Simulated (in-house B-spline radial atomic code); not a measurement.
## Solving the quasi-particle equation for 6p up of the radon ion Rn³⁺

Configuration [Xe] 4f14 5d10 6s2 6p3, highest spin, start PBE, empty levels kept to 3200 hartree. Computed with a B-spline radial code for spherical atoms: all electrons, scalar-relativistic (spin-free one-electron X2C), finite nucleus, each spin shell either full or empty, empty states to l = 9 with an (l + 1/2)⁻⁴ tail; G0W0 by contour deformation at full frequency.

Without the two-electron picture change, the correlation of inner shells comes somewhat too large for so heavy an element.

Spin-orbit coupling, left out, splits p levels strongly here.

Spin-orbit coupling splits this shell strongly; the level is its average.

At the mean-field level ε = -35.718 eV the matrix elements are Σx = -21.734 eV, v_xc = -16.886 eV and Σc(ε) = -0.925 eV, and the slope of the correlation self-energy is dΣc/dω = -0.0550. The quasi-particle energy solves E = ε + Σx − v_xc + Σc(E).

**Question.** What does the linearised equation give?

**Answer.** Z = 1/(1 − dΣc/dω) = 1/1.0550 = 0.9479. The first-order shift is Σx − v_xc + Σc(ε) = -21.734 − (-16.886) + (-0.925) = -5.773 eV, so E ≈ ε + Z × shift = -35.718 + 0.9479 × (-5.773) = -41.190 eV.

**Question.** How does that compare with the full solution and with static screening?

**Answer.** Solving the equation at full frequency dependence gives E = -41.168 eV, where Σc = -0.602 eV and the weight is 0.939; the linearised value is off by 23 meV. Leaving Z out would give -41.491 eV. Static COHSEX puts -2.572 eV in place of Σc and gives -43.138 eV, 1.97 eV deeper.

The run behind this took 8 s of wall time on one thread of Arm Neoverse N1. The host was shared with other jobs, which can slow a run.
